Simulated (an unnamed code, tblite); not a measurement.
Forces on [closo-1-(SMe)B5H4]2- (CH7B5S²⁻) at its PBE-D4/def2-SVPD geometry. Charge -2, multiplicity 1.

The xTB rows come from tblite. A multiply charged anion in the gas phase is held together partly by the finite basis. Removing one electron lowers the energy by 2.27 eV at PBE0-D4/def2-TZVPD, so it isn't bound. At PBE-D4/def2-TZVPD the highest occupied level of the charge -2 singlet lies above zero (up to 4.43 eV). By energy differences it is unbound by 2.24 eV (vertical, against the charge -1 doublet, at PBE-D4/def2-TZVPD) and held by the finite basis.

GFN1-xTB (tblite), largest force 1.81 eV/Å:

```xyz
14
positions Å, forces eV/Å
B    -1.771   -0.808   -0.024   -0.968   -1.313   -0.781
B    -1.207    0.932    0.031   -0.234    1.696   -0.420
B    -0.224   -0.369   -0.451   -0.977    0.257    0.923
B    -2.103    0.265    1.272    0.605    0.008   -0.429
B    -0.527   -0.333    1.208    0.935   -0.373    1.452
H    -2.526   -1.667   -0.492    0.141    0.118    0.024
H    -1.194    2.071   -0.444   -0.031   -0.198    0.096
S     1.104   -0.823   -1.677    0.277   -0.177   -0.407
C     2.577    0.073   -1.011    0.232    0.292    0.327
H     2.379    1.165   -0.976    0.216   -0.506   -0.075
H     3.463   -0.123   -1.659   -0.475    0.104    0.350
H     2.790   -0.268    0.024    0.037    0.161   -0.525
H    -2.999    0.512    2.072    0.386   -0.115   -0.369
H     0.239   -0.628    2.131   -0.145    0.047   -0.166
```

GFN2-xTB (tblite), largest force 2.53 eV/Å:

```
B 0.439 0.419 0.272
B -0.236 -0.574 0.325
B -1.812 0.486 1.602
B 1.886 -0.402 -1.642
B -0.539 0.048 -0.470
H -0.146 -0.169 -0.103
H -0.026 0.284 -0.069
S -0.167 -0.472 -0.615
C 0.837 0.534 0.418
H 0.134 -0.473 -0.054
H -0.278 0.153 0.337
H -0.038 0.141 -0.474
H -0.229 0.086 0.229
H 0.177 -0.061 0.244
```

PBE-D4/def2-TZVPD (unnamed code), largest force 0.31 eV/Å:

```
B 0.012 0.014 0.037
B -0.051 -0.001 -0.013
B -0.005 0.008 0.006
B 0.073 0.023 -0.045
B -0.034 -0.062 0.015
H 0.168 0.175 0.085
H 0.001 -0.241 0.097
S -0.022 0.168 0.255
C 0.041 0.079 0.104
H 0.032 -0.251 -0.035
H -0.189 0.019 0.101
H -0.055 0.060 -0.245
H 0.193 -0.050 -0.167
H -0.165 0.058 -0.193
```

Wall times with 14 atoms in the input: PBE-D4/def2-TZVPD single point in the unnamed code, 6.5 s on 4 threads, on Intel Xeon at 2.7 GHz. The times give a sense of scale. The hosts were shared, and the unnamed code was a development build.
